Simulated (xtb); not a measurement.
Relaxation of H6O3Si3 (intended: SMILES O1[SiH2]O[SiH2]O[SiH2]1; flat 2D drawing taken as the geometry). Method: GFN2-xTB (xtb).

```bash
xtb start.xyz --gfn 2 --chrg 0 --uhf 0 --ohess vtight --cycles 600 --iterations 500
```

```xyz
12

Si    -0.091044     1.269117    -1.164913
O      1.373266     0.377035    -0.973680
Si     1.464316    -0.892156     0.191300
O      0.091060    -1.269338     1.165116
Si    -1.373245    -0.377329     0.973950
O     -1.464295     0.891862    -0.191030
H     -1.047642     2.260266    -1.677814
H      0.748395     1.935931    -2.174642
H      2.825846    -0.953808    -0.360347
H      2.014785    -1.995284     0.992609
H     -1.777704    -1.306912     2.038368
H     -2.763929     0.060651     1.181136
```

Output:

```
   -------------------------------------------------
          |                Calculation Setup                |
           -------------------------------------------------

          program call               : xtb start.xyz --gfn 2 --chrg 0 --uhf 0 --ohess vtight --cycles 600 --iterations 500
          coordinate file            : start.xyz


molecular fragmentation (1/2 indicates fragments):
111111222222
# atoms in fragment 1/2:     6     6
 fragment masses (1/2) :      132.25        6.05
CMA distance (Bohr)    :   0.001
constraining FC (au)   :  0.0500

           -------------------------------------------------
          |                 G F N 2 - x T B                 |
           -------------------------------------------------

        Reference                      10.1021/acs.jctc.8b01176
      * Hamiltonian:
        H0-scaling (s, p, d)           1.850000    2.230000    2.230000
        zeta-weighting                 0.500000
      * Dispersion:
        s8                             2.700000
        a1                             0.520000
        a2                             5.000000
        s9                             5.000000
      * Repulsion:
        kExp                           1.500000    1.000000
        rExp                           1.000000
      * Coulomb:
        alpha                          2.000000
        third order                    shell-resolved
        anisotropic                    true
        a3                             3.000000
        a5                             4.000000
        cn-shift                       1.200000
        cn-exp                         4.000000
        max-rad                        5.000000


          ...................................................
          :                      SETUP                      :
          :.................................................:
          :  # basis functions                  48          :
          :  # atomic orbitals                  45          :
          :  # shells                           21          :
          :  # electrons                        36          :
          :  max. iterations                   500          :
          :  Hamiltonian                  GFN2-xTB          :
          :  restarted?                      false          :
          :  GBSA solvation                  false          :
          :  PC potential                    false          :
          :  electronic temp.          300.0000000     K    :
          :  accuracy                    1.0000000          :
          :  -> integral cutoff          0.2500000E+02      :
          :  -> integral neglect         0.1000000E-07      :
          :  -> SCF convergence          0.1000000E-05 Eh   :
          :  -> wf. convergence          0.1000000E-03 e    :
          :  Broyden damping             0.4000000          :
          :  net charge                          0          :
          :  unpaired electrons                  0          :
          ...................................................

 iter      E             dE          RMSdq      gap      omega  full diag
   1    -20.2970431 -0.202970E+02  0.154E+01    3.82       0.0  T
   2    -20.5771222 -0.280079E+00  0.119E+01    2.41       1.0  T
   3    -20.5909802 -0.138580E-01  0.426E+00    2.16       1.0  T
   4    -20.5905850  0.395231E-03  0.162E+00    1.73       1.0  T
   5    -20.5935443 -0.295931E-02  0.650E-01    2.37       1.0  T
   6    -20.5970576 -0.351329E-02  0.451E-01    2.07       1.0  T
   7    -20.5980552 -0.997657E-03  0.248E-02    2.20       1.2  T
   8    -20.5980592 -0.392535E-05  0.407E-03    2.20       7.1  T
   9    -20.5980592 -0.661695E-07  0.131E-03    2.20      22.1  T
  10    -20.5980592 -0.645051E-08  0.472E-04    2.20      61.2  T
  11    -20.5980592 -0.851855E-09  0.318E-04    2.20      90.9  T

   *** convergence criteria satisfied after 11 iterations ***

         #    Occupation            Energy/Eh            Energy/eV
      -------------------------------------------------------------
         1        2.0000           -0.8102560             -22.0482
       ...           ...                  ...                  ...
        12        2.0000           -0.4911920             -13.3660
        13        2.0000           -0.4911722             -13.3655
        14        2.0000           -0.4681122             -12.7380
        15        2.0000           -0.4680592             -12.7365
        16        2.0000           -0.3779823             -10.2854
        17        2.0000           -0.3779601             -10.2848
        18        2.0000           -0.3541363              -9.6365 (HOMO)
        19                         -0.2734082              -7.4398 (LUMO)
        20                         -0.2734043              -7.4397
        21                         -0.2369694              -6.4483
        22                         -0.1742102              -4.7405
[...]
molecular quadrupole (traceless):
                xx          xy          yy          xz          yz          zz
 q only:       -0.805       0.687       0.323       0.723       1.529       0.482
  q+dip:       -1.881       1.604       0.756       1.690       3.576       1.125
   full:       -5.005       4.263       2.013       4.488       9.507       2.991

           -------------------------------------------------
          |                Geometry Summary                 |
           -------------------------------------------------

      molecular mass/u    :      138.3023554
   center of mass at/Å    :       -0.0000277       0.0000165       0.0000118
  moments of inertia/u·Å² :        0.2164994E+03   0.2165045E+03   0.4330039E+03
rotational constants/cm⁻¹ :        0.7786457E-01   0.7786272E-01   0.3893182E-01

 * 12 selected distances

     #   Z          #   Z                                           value/Å
     1  14 Si       2   8 O                                       1.6595249
     2   8 O        3  14 Si                                      1.6595816
     3  14 Si       4   8 O                                       1.6595415
     4   8 O        5  14 Si                                      1.6595843 (max)
     1  14 Si       6   8 O                                       1.6595815
     5  14 Si       6   8 O                                       1.6595244
     1  14 Si       7   1 H                                       1.4888965
     1  14 Si       8   1 H                                       1.4889098
     3  14 Si       9   1 H                                       1.4888594 (min)
     3  14 Si      10   1 H                                       1.4888616
     5  14 Si      11   1 H                                       1.4889078
     5  14 Si      12   1 H                                       1.4889099

 * 2 distinct bonds (by element types)

   Z      Z             #   av. dist./Å        max./Å        min./Å
   1 H   14 Si          6     1.4888909     1.4889099     1.4888594
   8 O   14 Si          6     1.6595564     1.6595843     1.6595244

           -------------------------------------------------
          |               Frequency Printout                |
           -------------------------------------------------
 projected vibrational frequencies (cm⁻¹)
eigval :       -0.00    -0.00    -0.00     0.00     0.00     0.00
eigval :     -572.18  -572.03  -536.81   129.41   129.53   203.21
eigval :      357.71   357.77   535.19   536.86   536.91   599.65
eigval :      616.65   675.01   675.03   683.93   918.32   918.37
eigval :      977.67   977.77   978.53  1229.97  1230.77  1230.88
eigval :     1943.00  1968.75  1968.93  2155.38  2155.60  2163.79
 reduced masses (amu)
   1: 21.91   2: 22.31   3: 22.40   4: 22.50   5: 22.56   6: 22.09   7:  1.69   8:  1.69
   9:  1.01  10: 15.68  11: 15.68  12: 14.76  13: 20.82  14: 20.82  15: 26.30  16: 20.76
  17: 20.76  18: 16.77  19: 17.15  20:  6.85  21:  6.85  22:  7.63  23: 13.48  24: 13.49
  25:  8.56  26:  8.53  27:  4.92  28:  1.37  29:  2.03  30:  2.03  31:  2.17  32:  2.25
  33:  2.25  34:  1.60  35:  1.60  36:  1.66
 IR intensities (km·mol⁻¹)
   1:  0.00   2:  0.00   3:  0.00   4:  0.00   5:  0.00   6:  0.00   7:  0.00   8:  0.00
   9:  0.00  10:  0.00  11:  0.00  12:  1.93  13: 60.36  14: 60.03  15:  0.00  16:  8.57
  17:  8.67  18:  0.00  19:  0.00  20:  0.00  21:  0.00  22:506.08  23:******  24:******
  25: 10.09  26: 10.01  27:  0.04  28:  0.05  29: 69.17  30: 68.79  31:  0.03  32:822.06
  33:821.88  34:322.07  35:322.19  36:  0.14
 Raman intensities (Ä⁴*amu⁻¹)
   1:  0.00   2:  0.00   3:  0.00   4:  0.00   5:  0.00   6:  0.00   7:  0.00   8:  0.00
   9:  0.00  10:  0.00  11:  0.00  12:  0.00  13:  0.00  14:  0.00  15:  0.00  16:  0.00
  17:  0.00  18:  0.00  19:  0.00  20:  0.00  21:  0.00  22:  0.00  23:  0.00  24:  0.00
Refinement of some symmetry elements was terminated before convergence was reached.
Some symmetry elements may remain unidentified.
Molecule has the following symmetry elements: (C3) 3*(C2) (S3) 4*(sigma)
It seems to be the D3h point group
  25:  0.00  26:  0.00  27:  0.00  28:  0.00  29:  0.00  30:  0.00  31:  0.00  32:  0.00
  33:  0.00  34:  0.00  35:  0.00  36:  0.00
 output can be read by thermo (or use thermo option).
 writing <g98.out> molden fake output.
 recommended (thermochemical) frequency scaling factor: 1.0
           -------------------------------------------------
          |             Thermodynamic Functions             |
           -------------------------------------------------

d3h symmetry found (for desy threshold:  0.10E+00) used in thermo

          ...................................................
          :                      SETUP                      :
          :.................................................:
          :  # frequencies                          27      :
          :  # imaginary freq.                       3      :
          :  linear?                             false      :
          :  only rotor calc.                    false      :
          :  symmetry                              d3h      :
          :  rotational number                       6      :
          :  scaling factor                  1.0000000      :
          :  rotor cutoff                   50.0000000 cm⁻¹ :
          :  imag. cutoff                  -20.0000000 cm⁻¹ :
          :.................................................:

    mode    ω/cm⁻¹     T·S(HO)/kcal·mol⁻¹    T·S(FR)/kcal·mol⁻¹   T·S(vib)
   ------------------------------------------------------------------------
       1    129.41    -0.88097 ( 97.82%)    -0.77470 (  2.18%)    -0.87865
       2    129.53    -0.88043 ( 97.83%)    -0.77442 (  2.17%)    -0.87813
       3    203.21    -0.62726 ( 99.63%)    -0.64107 (  0.37%)    -0.62731
   ------------------------------------------------------------------------

   temp. (K)  partition function   enthalpy   heat capacity  entropy
                                   cal/mol     cal/K/mol   cal/K/mol   J/K/mol
 298.15  VIB   18.4                 2611.631     19.687     14.535
         ROT  0.574E+05              888.752      2.981     24.755
         INT  0.106E+07             3500.384     22.668     39.291
         TR   0.157E+28             1481.254      4.968     40.666
         TOT                        4981.6375    27.6365    79.9570   334.5401

       T/K    H(0)-H(T)+PV         H(T)/Eh          T*S/Eh         G(T)/Eh
   ------------------------------------------------------------------------
    298.15    0.793874E-02    0.691180E-01    0.379901E-01    0.311279E-01
   ------------------------------------------------------------------------

         :::::::::::::::::::::::::::::::::::::::::::::::::::::
         ::                  THERMODYNAMIC                  ::
         :::::::::::::::::::::::::::::::::::::::::::::::::::::
         :: total free energy         -20.597227780558 Eh   ::
         ::.................................................::
         :: total energy              -20.628355634320 Eh   ::
         :: zero point energy           0.061179256767 Eh   ::
         :: G(RRHO) w/o ZPVE           -0.030051403006 Eh   ::
         :: G(RRHO) contrib.            0.031127853761 Eh   ::
         :::::::::::::::::::::::::::::::::::::::::::::::::::::
imag cut-off (cm-1) :    5.00
 found            3  significant imaginary frequencies
 writing imag mode distorted coords to xtbhess.xyz
 for further optimization.

optimized geometry written to: xtbopt.xyz


           -------------------------------------------------
          | TOTAL ENERGY              -20.628355634320 Eh   |
          | TOTAL ENTHALPY            -20.559237632918 Eh   |
          | TOTAL FREE ENERGY         -20.597227780558 Eh   |
          | GRADIENT NORM               0.000092307283 Eh/α |
          | HOMO-LUMO GAP               3.121611151753 eV   |
           -------------------------------------------------
```

Outcome: the intended bonds are there; saddle of order 3, 572i, 572i, 537i cm⁻¹. The symmetry of the start probably held the run here. Following the imaginary modes down leads 103.2 kcal/mol lower, to a minimum (same bonds; D3h). Bonds are judged by distance (1.2 times the sum of covalent radii, 1.32 for bridging hydrogen, 1.5 where pieces are held stiffly; atoms across a flat four-ring of two O, N, S or halogen bridges, and doubly bridged s-block atoms, are not joined).
